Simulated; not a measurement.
The numbers below are computed, except where a source is named.
Q: Isoelectronic series with 11 electrons, all held in the configuration [Ne] 3s1, which need not be the ground one along the series. Code: a radial shooting solver on a logarithmic mesh with Libxc functionals. Model: scalar-relativistic Kohn-Sham, PBE, spin-polarised, spherical densities, point nucleus; open shells are filled with parallel spins first (spin-orbit coupling, left out, can overturn this in heavy ions). Total energies (hartree) and orbital eigenvalues (hartree) (* marks an orbital that is empty in some or all of the ions):

ion,E (hartree),3s down*,3s up,2p down
Rn75+,-15879.5539,-376.0076,-377.0678,-814.1825
Ac78+,-17182.1980,-409.5994,-410.6998,-880.8230
U81+,-18557.7274,-445.2638,-446.4044,-950.4794
Am84+,-20010.9927,-483.1528,-484.3336,-1023.213
Md90+,-23174.5217,-566.3532,-567.6144,-1178.175
Rf93+,-24899.6203,-612.1323,-613.4337,-1260.541
Bh96+,-26732.8606,-661.0944,-662.4362,-1346.260
Ds99+,-28686.5486,-713.6278,-715.0099,-1435.407
Lv105+,-33022.8621,-831.5348,-832.9987,-1624.290

Estimate the row of Cf87+.

A: E (hartree) -21547.6781; 3s down* -523.4451; 3s up -524.6662; 2p down -1099.089.

Timing: 10 timed runs behind this took 0.1 to 0.12 s of wall time each (median 0.11 s), on one thread (processor not recorded).
